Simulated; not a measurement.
One composition, many first guesses: C2H11NSi2, drawn as C[C@@H]([SiH3])N[SiH3]. Multiplicity 1 throughout.

Atoms are numbered as in this geometry, which each start damages in one way:

```xyz
16

C     -1.1932    -0.9838     1.2693
C     -0.3136    -0.4621     0.1355
Si    -1.2992     0.7749    -0.9062
N      0.9026     0.1350     0.7089
Si     2.2591     0.1953    -0.4771
H     -1.5029    -0.1524     1.9388
H     -2.0999    -1.4789     0.8602
H     -0.6301    -1.7309     1.8683
H     -0.0579    -1.3328    -0.5091
H     -1.6358     1.9485    -0.0869
H     -0.5116     1.1979    -2.0725
H     -2.5384     0.1375    -1.3755
H      0.7078     1.1093     1.0363
H      1.9458     1.1433    -1.5558
H      3.4808     0.6426     0.2076
H      2.4865    -1.1434    -1.0419
```
Charge 0, spin multiplicity 1.

Level of theory: B3LYP (VWN5)/def2-TZVP, restricted.

```csv
,start,first stationary point,final structure,point group,ΔE (kcal/mol)
A,bond C2-N4 stretched by 0.9 A,minimum,same bonds,C1,0.0
B,positions of C1 and N4 exchanged,minimum of the loosely bound pieces,"complex of C2H8Si2 + H3N (closest contact H···H 3.2 Å), N.[SiH3]/C=C/[SiH3]",C1,19.9
C,all coordinates scaled by 1.40,minimum,same bonds,C1,0.0
D,H15 moved onto C2,no bound minimum reached,separated C2H7NSi + H4Si (closest contact H···H 5.2 Å),C1,43.3
E,all coordinates scaled by 0.85,minimum,same bonds,C1,0.0
F,all coordinates scaled by 1.20,minimum,same bonds,C1,0.0
G,"every atom displaced at random, sigma 0.10 A",minimum,same bonds,C1,0.0
```

ΔE is the electronic energy of the final structure above the lowest one found. Bonds are judged by distance (1.2 times the sum of covalent radii, 1.32 for bridging hydrogen, 1.5 where pieces are held stiffly; atoms across a flat four-ring of two O, N, S or halogen bridges, and doubly bridged s-block atoms, are not joined). An optimiser finds the nearest stationary point, so a lower structure may exist.
B, D: Distances between the pieces and their soft modes are only loosely converged.
